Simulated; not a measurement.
Consider the formal exchange of groups at the Si–C bond: `N[SiH2]C(N)[SiH3]` + `C/N=C/NC` → `C/N=C/N[SiH3]` + `CC(N)[SiH2]N`.

Gas-phase electronic energies from the program, PBE0-D4/def2-TZVP geometries. CCSD(T)/CBS adds triple-zeta CCSD(T) − MP2 to the extrapolated MP2 energy (def2 sets, frozen cores). Double bonds are as drawn, so ΔE can hold a change between cis and trans. Each species was taken in one conformer, which may not be the lowest.

| species | SCS-MP2/def2-TZVPP energy (Eh) |
| --- | --- |
| `N[SiH2]C(N)[SiH3]` | -731.43084 |
| `C/N=C/NC` | -228.15036 |
| `C/N=C/N[SiH3]` | -479.19697 |
| `CC(N)[SiH2]N` | -480.42052 |

Task: Work out ΔE.

Result: ΔE = (-479.19697) + (-480.42052) − (-731.43084) − (-228.15036) = -0.03629 Eh = -22.8 kcal/mol. CCSD(T)/CBS gives -22.1 kcal/mol.

Largest T1 diagnostic among the species: 0.013.

From PBE to PBE0 (25 % exact exchange), in def2-TZVPP and without D4, ΔE moves by −1.3 kcal/mol.

Wall time of a run on species here: PBE0-D4/def2-TZVP vibrational analysis, 3.6 min. It ran on 4 threads of Intel Xeon Platinum 8375C. Shared host; development build.
